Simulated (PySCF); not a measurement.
CH10O3Si3

CH10O3Si3 is a molecule drawn to mimic a surface site (built as: C site whose three back bonds go to OSiH3, OSiH3, OSiH3; end group H), neutral, singlet. The structure, one conformer, was relaxed in the gas phase by PBE0-D3(BJ)/def2-SVP. No frequency run checks that it is a minimum.

SMILES: [SiH3]OC(O[SiH3])O[SiH3]

Coordinates in Å:
```
C1      0.258    0.287    1.069
O2     -1.102    0.049    0.980
Si3    -1.725   -1.467    0.553
O4      0.608    1.327    0.225
Si5    -0.536    2.150   -0.715
O6      0.958   -0.856    0.720
Si7     2.088   -0.872   -0.542
H8      0.511    0.563    2.109
H9     -3.196   -1.244    0.580
H10    -1.346   -2.511    1.543
H11    -1.312   -1.875   -0.821
H12     0.291    3.142   -1.454
H13    -1.214    1.247   -1.689
H14    -1.539    2.848    0.135
H15     1.464   -0.543   -1.856
H16     3.229    0.041   -0.262
H17     2.553   -2.286   -0.556
```

Shieldings: GIAO PBE0/pcSseg-1. Shifts are against computed references at the same level: C TMS (σ 184.4 ppm), H TMS (σ 31.27 ppm), Si TMS (σ 352.0 ppm). Core levels by delta-SCF with SCAN, pcX-2 on the ionised atom and pcseg-1 elsewhere, spin-free X2C (2p3/2 is the spin-free 2p value less a third of a first-order spin-orbit splitting); from the vacuum level, for chosen atoms.

Give the shieldings and core levels atom by atom.


```tsv
atoms	bonded to	σ (ppm)	δ (ppm)	core level (eV)
C1	3 O + 1 H	76.8	107.7	1s 295.52
O2 O4 O6	1 C + 1 Si	234.4	-	1s 538.41
Si3 Si5 Si7	1 O + 3 H	392.2	-40.2	2p3/2 107.60
H8	1 C	25.16	6.11	-
H9 H10 H11	1 Si	26.50	4.77	-
H12 H13 H14	1 Si	26.50	4.77	-
H15 H16 H17	1 Si	26.50	4.77	-
```

Values are those of this one static structure, with the three H of a rotating XH3 group averaged; atoms that internal rotation interchanges would show their mean in an NMR spectrum.

By CAM-B3LYP/def2-SVPD (TDDFT singlets, Tamm-Dancoff triplets, ionisation by delta-SCF), where does absorption start, and what does vertical ionisation take?

The first singlet with intensity lies at 8.31 eV (f 0.011); what lies below it is dark. The lowest singlet lies at 7.64 eV (f 0.000), the strongest of the first 6 at 8.35 eV (f 0.131), the lowest triplet at 7.30 eV; vertical ionisation takes 10.57 eV.

Cost: 3 timed runs behind this (inputs of 17 atoms) needed 53 s to 7.8 min of wall time each, on one thread of Intel Xeon Platinum 8259CL. Of these: PBE0/pcSseg-1 NMR shielding, 60 s; TDDFT CAM-B3LYP/def2-SVPD, 7.8 min. The times give a sense of scale, and aren't a controlled comparison. The hosts were shared with other jobs.
